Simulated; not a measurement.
Consider the redistribution: `C#C[SiH](OC)OC` + `N#[C][In]([F])[Cl]` → `CO[SiH](C#N)OC` + `C#[C][In]([F])[Cl]`.

Calculated with an electronic-structure code (gas phase, PBE0-D4/def2-TZVP geometries, no zero-point term in ΔE). CCSD(T)/CBS is the MP2 limit (def2-TZVPP, def2-QZVPP) plus CCSD(T) − MP2 in def2-TZVPP, frozen cores. Functionals use def2-TZVPP. Elements past krypton have def2 core potentials. For In outer-core shells are correlated without core-valence functions, which leaves a few kJ/mol of doubt a bond. Each species was taken in one conformer, which may not be the lowest.

```csv
species,PBE-D4 energy (Eh)
`C#C[SiH](OC)OC`,-596.81134
`N#[C][In]([F])[Cl]`,-842.80836
`CO[SiH](C#N)OC`,-612.90416
`C#[C][In]([F])[Cl]`,-826.71462
```

(1) Work out ΔE.

Largest T1 diagnostic among the species: 0.016.

Results:

(1) ΔE = (-612.90416) + (-826.71462) − (-596.81134) − (-842.80836) = 0.00092 Eh = +0.6 kcal/mol. CCSD(T)/CBS gives -0.3 kcal/mol.

Wall times of runs on species here: PBE0-D4/def2-TZVP vibrational analysis (2 runs), 89 s to 3.9 min each. They ran on 2 to 4 threads (processor not recorded). Development build of the program.
